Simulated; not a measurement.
Results of a calculation; reference values are marked as such.
Species: Ne2+. Configuration: [He] 2s2 2p4. Level of theory: scalar-relativistic Kohn-Sham, PBE, spin-unpolarised, spherical densities, finite nucleus; Fermi nuclear charge, rms radius 3.0055 fm (a radial shooting solver on a logarithmic mesh with Libxc functionals).

Normalised radial functions P(r) = r R(r), r in bohr:

| r | 1s | 2s | 2p |
|---|---|---|---|
| 0.01385 | 0.7379 | 0.1881 | 0.0060 |
| 0.01537 | 0.8062 | 0.2054 | 0.0073 |
| 0.01692 | 0.8736 | 0.2225 | 0.0088 |
| 0.01878 | 0.9513 | 0.2421 | 0.0107 |
| 0.02083 | 1.0338 | 0.2629 | 0.0131 |
| 0.02293 | 1.1141 | 0.2830 | 0.0157 |
| 0.02545 | 1.2052 | 0.3057 | 0.0191 |
| 0.02824 | 1.3003 | 0.3292 | 0.0231 |
| 0.03133 | 1.3987 | 0.3534 | 0.0280 |
| 0.03449 | 1.4916 | 0.3759 | 0.0334 |
| 0.03827 | 1.5937 | 0.4003 | 0.0404 |
| 0.04246 | 1.6958 | 0.4241 | 0.0487 |
| 0.04674 | 1.7888 | 0.4452 | 0.0578 |
| 0.05186 | 1.8862 | 0.4664 | 0.0694 |
| 0.05755 | 1.9782 | 0.4850 | 0.0831 |
| 0.06335 | 2.0560 | 0.4991 | 0.0980 |
| 0.07029 | 2.1303 | 0.5101 | 0.1167 |
| 0.07799 | 2.1911 | 0.5154 | 0.1386 |
| 0.08654 | 2.2356 | 0.5138 | 0.1639 |
| 0.09526 | 2.2595 | 0.5049 | 0.1907 |
| 0.1057 | 2.2644 | 0.4860 | 0.2239 |
| 0.1173 | 2.2450 | 0.4561 | 0.2615 |
| 0.1291 | 2.2040 | 0.4175 | 0.3005 |
| 0.1433 | 2.1334 | 0.3627 | 0.3474 |
| 0.159 | 2.0358 | 0.2937 | 0.3992 |
| 0.175 | 1.9225 | 0.2169 | 0.4513 |
| 0.1942 | 1.7769 | 0.1196 | 0.5120 |
| 0.2154 | 1.6113 | 0.0083 | 0.5763 |
| 0.239 | 1.4306 | -0.1153 | 0.6434 |
| 0.2631 | 1.2558 | -0.2383 | 0.7067 |
| 0.292 | 1.0642 | -0.3781 | 0.7752 |
| 0.324 | 0.8770 | -0.5207 | 0.8419 |
| 0.3566 | 0.7141 | -0.6505 | 0.8998 |
| 0.3957 | 0.5534 | -0.7839 | 0.9563 |
| 0.4391 | 0.4134 | -0.9038 | 1.0036 |
| 0.4833 | 0.3047 | -0.9972 | 1.0365 |
| 0.5363 | 0.2097 | -1.0746 | 1.0582 |
| 0.595 | 0.1373 | -1.1228 | 1.0632 |
| 0.6603 | 0.0852 | -1.1389 | 1.0502 |
| 0.7268 | 0.0520 | -1.1245 | 1.0217 |
| 0.8064 | 0.0286 | -1.0783 | 0.9735 |
| 0.8948 | 0.0146 | -1.0036 | 0.9086 |
| 0.985 | 0.0073 | -0.9138 | 0.8360 |
| 1.093 | 0.0032 | -0.8004 | 0.7466 |
| 1.213 | 0.0013 | -0.6776 | 0.6500 |
| 1.335 | 0.0005 | -0.5627 | 0.5581 |
| 1.481 | 0.0002 | -0.4434 | 0.4599 |
| 1.644 | 0.0000 | -0.3352 | 0.3669 |
| 1.824 | 0.0000 | -0.2424 | 0.2826 |
| 2.007 | 0.0000 | -0.1720 | 0.2145 |
| 2.228 | 0.0000 | -0.1126 | 0.1525 |
| 2.472 | 0.0000 | -0.0693 | 0.1032 |
| 2.721 | 0.0000 | -0.0418 | 0.0685 |
| 3.019 | 0.0000 | -0.0225 | 0.0415 |

1s: eigenvalue -881.47 eV, 0 radial nodes, <r> = 0.158 bohr, 90 % of the charge inside 0.282 bohr. 2s: eigenvalue -78.130 eV, 1 radial node at r = 0.217 bohr, <r> = 0.829 bohr, 90 % of the charge inside 1.31 bohr. 2p: eigenvalue -54.823 eV, 0 radial nodes, <r> = 0.812 bohr, 90 % of the charge inside 1.37 bohr.

Cost: the calculation behind this took 0.05 s of wall time on one thread (processor not recorded).
